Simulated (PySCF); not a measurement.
**From r²SCAN to CCSD(T): MSr along the halogens**

r²SCAN and CCSD(T) in PySCF with def2-SVP on every atom (core potentials on Sr, I, At), for the lowest determinant that a PBE0 search found; no spin–orbit coupling.

| molecule | state (unpaired electrons) | r²SCAN Re (Å) | r²SCAN ωe (cm⁻¹) | r²SCAN De (eV) | CCSD(T) Re (Å) | CCSD(T) ωe (cm⁻¹) | CCSD(T) De (eV) |
| --- | --- | --- | --- | --- | --- | --- | --- |
| SrF | doublet (σ ↑) | 2.094 | 532 | 5.77 | 2.120 | 523 | 4.84 |
| SrCl | doublet (σ ↑) | 2.598 | 314 | 4.69 | 2.622 | 314 | 3.75 |
| SrI | doublet (σ ↑) | 3.001 | 172 | 3.50 | 3.040 | 170 | 2.77 |
| SrAt | doublet (σ ↑) | 3.091 | 151 | 3.19 | ? | ? | ? |

Estimate the CCSD(T) values of SrAt by adding the mean shift from r²SCAN to CCSD(T) of the other rows, and compare with the calculation.

The mean shifts are +3.0 pm, -4 cm⁻¹ and -0.87 eV, which give 3.121 Å, 147 cm⁻¹ and 2.32 eV. CCSD(T)/def2-SVP gives Re = 3.131 Å, ωe = 149 cm⁻¹, De = 2.56 eV.

What are the mean differences of r²SCAN from CCSD(T) over the whole series?

Re -3.2 pm, ωe +3 cm⁻¹, De +0.81 eV.

In a basis of this size CCSD(T) is itself not converged; it tends to give bonds that are too long and too weak.

Correlated steps freeze the inner cores (1 to 5 orbitals); shallow outer-core shells are correlated. Correlated levels converge slowly with the basis: in double zeta they bind strong bonds too weakly, by up to about 1 eV, and carry superposition errors of some tenths. Spin–orbit coupling is left out, which matters for elements this heavy, above all for dissociation energies. States were picked by a PBE0 search and need not be the measured ground states.
